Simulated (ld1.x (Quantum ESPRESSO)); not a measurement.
**Building the TM potential for Ta (Wu–Cohen, scalar-relativistic).**

The input file (ld1.x (Quantum ESPRESSO) 7.5):

```
&input
   title='Ta', zed=73., rel=1, dft='WC', iswitch=3,
   config='[Xe] 4f14 5d2 6s0 6p0',
   nld=4, rlderiv=2.70, eminld=-9.0, emaxld=5.0, deld=0.04
 /
 &inputp
   pseudotype=2, tm=.true., lloc=1,
   nlcc=.false.,
   file_pseudopw='Ta.UPF', file_wfcaegen='ae.wfc', file_wfcncgen='nc.wfc', file_beta='beta', file_chi='chi'
 /
4
5S  1  0   2.00   0.00  1.55  1.55  0.0
5D  3  2   2.00   0.00  2.50  2.50  0.0
4F  4  3  14.00   0.00  0.65  0.65  0.0
5P  2  1   6.00   0.00  2.20  2.20  0.0
 &test
   configts(1)='4f14 5s2 5p6 5d2 6s0 6p0'
 /
```

Command:

```bash
ld1.x < Ta.in > Ta.out
```

Resulting log (shortened: banner, matrices, multipoles, cross overlaps and the repeated all-electron block are left out):

```
[... start of the log left out ...]
     s(4D/4D) =  1.000000  <r> =   0.5231  <r2> =    0.3174  r(max) =   0.4593
     s(4F/4F) =  1.000000  <r> =   0.6373  <r2> =    0.5152  r(max) =   0.4424
     s(5D/5D) =  1.000000  <r> =   1.8344  <r2> =    3.8941  r(max) =   1.5061
     s(6S/6S) =  1.000000  <r> =   2.6848  <r2> =    8.0450  r(max) =   2.4219
     s(6P/6P) =  1.000000  <r> =   3.2581  <r2> =   11.8454  r(max) =   2.9953

     ------------------------ End of All-electron run ------------------------

     --------------------- Generating NC pseudopotential ---------------------

      Generating local pot.: lloc=1, matching radius rcloc =   2.2000

      Wfc   5S  rcut= 1.544  Using Troullier-Martins method

      Wfc   5D  rcut= 2.483  Using Troullier-Martins method

      Wfc   4F  rcut= 0.644  Using Troullier-Martins method

     ------------------- End of pseudopotential generation -------------------

     Computing logarithmic derivative in   2.69342

       Warning: n=4, l=3 expected 0 nodes, found 1
       Setting wfc to zero for this iteration
       (This warning will only be printed once per wavefunction)

       Warning: n=1, l=0 expected 0 nodes, found 1
       Setting wfc to zero for this iteration
       (This warning will only be printed once per wavefunction)

 %%%%%%%%%%%%%%%%%%%%%%%%%%%%%%%%%%%%%%%%%%%%%%%%%%%%%%%%%%%%%%%%%%%%%%%%%%%%%%
     Error in routine run_pseudo (1):
     Errors in PS-KS equation
 %%%%%%%%%%%%%%%%%%%%%%%%%%%%%%%%%%%%%%%%%%%%%%%%%%%%%%%%%%%%%%%%%%%%%%%%%%%%%%

     stopping ...
```

The run stopped because the pseudo-atom solver did not find the valence states with the expected number of nodes, which is the usual sign of a ghost state.

The run took about 0.57 s on one core of a shared server CPU.
